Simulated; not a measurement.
Values are calculated unless marked as measured or tabulated.
All-electron atom: Pu in [Rn] 5f6 7s2 (the NIST ground configuration). Level of theory: scalar-relativistic Kohn-Sham, B86b exchange with PBE correlation, spin-polarised, spherical densities, finite nucleus; open shells are filled with parallel spins first (spin-orbit coupling, left out, can overturn this in heavy ions); Fermi nuclear charge, rms radius 5.8948 fm (a radial shooting solver on a logarithmic mesh with Libxc functionals).

Local quantities along the radius. ELF = 1/(1 + alpha^2) is the electron localisation function; alpha = (tau - tau_W)/tau_unif compares the Pauli kinetic energy density with that of the uniform gas (summed over spins). tau is taken from the large components.

```
   r/bohr * ELF (the largest magnitude, 1, reaches the edge; | marks zero)
 0.001045 |                                                      *
 0.001236 |                                                      *
 0.001462 |                                                      *
 0.001729 |                                                      *
 0.002045 |                                                      *
 0.002419 |                                                      *
 0.002862 |                                                      *
 0.003386 |                                                      *
 0.004005 |                                                      *
 0.004738 |                                                      *
 0.005604 |                                                     *
  0.00663 |                                                    *
 0.007842 |                                                   *
 0.009277 |                                               *
  0.01097 |                                        *
  0.01298 |                              *
  0.01536 |                      *
  0.01817 |                  *
  0.02149 |                   *
  0.02542 |                          *
  0.03007 |                                  *
  0.03557 |                                       *
  0.04208 |                                        *
  0.04978 |                                   *
  0.05888 |                          *
  0.06965 |                   *
   0.0824 |                     *
  0.09747 |                              *
   0.1144 |                                     *
   0.1353 |                                    *
   0.1601 |                          *
   0.1893 |                *
    0.224 |                     *
   0.2649 |                                  *
   0.3134 |                                      *
   0.3708 |                                 *
   0.4386 |                     *
   0.5188 |                *
   0.6137 |                           *
    0.726 |                                  *
   0.8588 |                               *
    1.016 |                        *
    1.202 |                      *
    1.422 |                           *
    1.682 |                              *
    1.989 |                          *
    2.353 |                 *
    2.784 |         *
    3.293 |        *
    3.895 |                *
    4.608 |                               *
    5.451 |                                          *
    6.448 |                                             *
    7.628 |                                           *
    9.023 |                                 *
    10.67 |             *
    12.63 | *
```

On this mesh the ELF has minima near r = 0.018, 0.070, 0.19, 0.52, 1.2, 3.3 bohr, which separate the shells, and maxima near 0.042 (0.74), 0.11 (0.69), 0.31 (0.72), 0.73 (0.64), 1.7 (0.56), 6.4 (0.84).

Self-consistent cycle (total energy in hartree, residual of the potential): 1: -29549.88019, 1e+01; 2: -29552.09288, 6e+00; 3: -29551.44059, 1e+00; 4: -29551.11234, 3e-01; 5: -29551.11925, 5e-02; 6: -29551.12740, 2e-02; 7: -29551.12790, 4e-03; 8: -29551.12793, 1e-03; 9: -29551.12793, 8e-05; 10: -29551.12793, 6e-05; 11: -29551.12793, 5e-07; 12: -29551.12793, 1e-07; 13: -29551.12793, 8e-08; 14: -29551.12793, 3e-08; 15: -29551.12793, 1e-08.

Time and hardware: the run behind this needed 0.49 s on one thread (processor not recorded).
